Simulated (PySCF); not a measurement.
## Löwdin shares of the frontier orbitals

Species: ZnMe2(dadMe), C₆H₁₄N₂Zn (singlet state).
Cartesian coordinates in Å at the PBE0-D3(BJ)/def2-SVP level; atoms count from 1:
```xyz
23
C6H14N2Zn angstrom
Zn     0.8878   -0.0058    0.6264
C      0.2555   -0.0464    2.5260
H     -0.8413    0.0533    2.6060
H      0.7009    0.7673    3.1245
H      0.5326   -0.9896    3.0291
C      2.4720    0.0340   -0.5980
H      2.1818   -0.0253   -1.6618
H      3.1701   -0.7984   -0.4031
H      3.0546    0.9639   -0.4726
N     -0.5618    1.3492   -0.3925
C     -0.5071    2.7789   -0.3546
C     -1.4703    0.7408   -1.0436
C     -1.4791   -0.7281   -1.0452
N     -0.5691   -1.3485   -0.4076
C     -0.5350   -2.7786   -0.3660
H     -0.5660    3.1094    0.6947
H     -1.3078    3.2672   -0.9380
H      0.4739    3.1078   -0.7326
H     -2.2557    1.2746   -1.6070
H     -2.2787   -1.2510   -1.5990
H     -1.3493   -3.2569   -0.9389
H      0.4365   -3.1240   -0.7536
H     -0.5871   -3.1041    0.6855
```

Method used: TDDFT PBE0/def2-SVPD, vertical, gas phase, core orbitals frozen in the response in PySCF 2.14.0, density-fitted response routines.

Kohn–Sham orbitals with the atoms that hold most of them (Löwdin shares over 4%, at most four atoms; ? is withheld):

```
orbital  ε (eV)                               atoms
 LUMO+2    0.78  C11 11%, C15 11%, C12 10%, C13 10%
 LUMO+1    0.44  C12 13%, C13 13%, C11 11%, C15 11%
   LUMO   -2.61  N10 22%, N14 22%, C12 18%, C13 18%
   HOMO   -5.72                                   ?
 HOMO-1   -6.32                                   ?
 HOMO-2   -8.36   N14 26%, N10 26%, Zn1 10%, C15 5%
 HOMO-3   -8.66  N14 23%, N10 23%, C13 12%, C12 12%
```

Question: Give the leading atoms of the HOMO.

Answer: C2 (bonded to Zn and 3 H) 28%; C6 (bonded to Zn and 3 H) 28%; Zn1 (bonded to 2 C and 2 N) 17%; H7 (bonded to C) 4%. By element: carbon 55% or more, zinc 17%, hydrogen 4% or more.

Question: Give the leading atoms of the HOMO-1.

Answer: C6 (bonded to Zn and 3 H) 21%; C2 (bonded to Zn and 3 H) 21%; Zn1 (bonded to 2 C and 2 N) 20%; N10 (bonded to 2 C and Zn) 7%. By element: carbon 42% or more, zinc 20%, nitrogen 7% or more.

Question: The HOMO–LUMO gap is 3.11 eV. Where does the response calculation put the lowest singlet, and from which orbitals?

Answer: S1 is at 2.35 eV (f = 0.062), 0.76 eV below the gap, made of HOMO→LUMO (100%). Without the coupling terms of the response equations the lowest excitation would equal the gap.

Question: One configuration dominates each of S1, S2, S3 and S4. Which, and how do the shares of the two leading atoms of either orbital change from the occupied to the empty one?

Answer: 
- S1 (2.35 eV, f 0.062), HOMO→LUMO (100%): C2 28% → at most 19%, C6 28% → at most 19%, N10 at most 5% → 22%, N14 at most 5% → 22%; the Löwdin share of zinc is 17% in HOMO and at most 19% in LUMO
- S2 (2.60 eV, f 0.017), HOMO-1→LUMO (99%): C6 21% → at most 19%, C2 21% → at most 19%, N10 7% → 22%, N14 at most 7% → 22%; the Löwdin share of zinc is 20% in HOMO-1 and at most 19% in LUMO
- S3 (4.07 eV, f 0.0000), HOMO-2→LUMO (97%): N14 26% → 22%, N10 26% → 22%; the Löwdin share of zinc is 10% in HOMO-2 and at most 19% in LUMO
- S4 (5.31 eV, f 0.037), HOMO→LUMO+1 (93%): C2 28% → at most 11%, C6 28% → at most 11%, C12 at most 5% → 13%, C13 at most 5% → 13%; the Löwdin share of zinc is 17% in HOMO and at most 11% in LUMO+1

The TDDFT PBE0/def2-SVPD run behind this (23 atoms in its input) took 76 s of wall time on 2 threads of Intel Xeon at 2.6 GHz, with a peak memory of 1.9 GiB. The host was shared, so the time is rough.
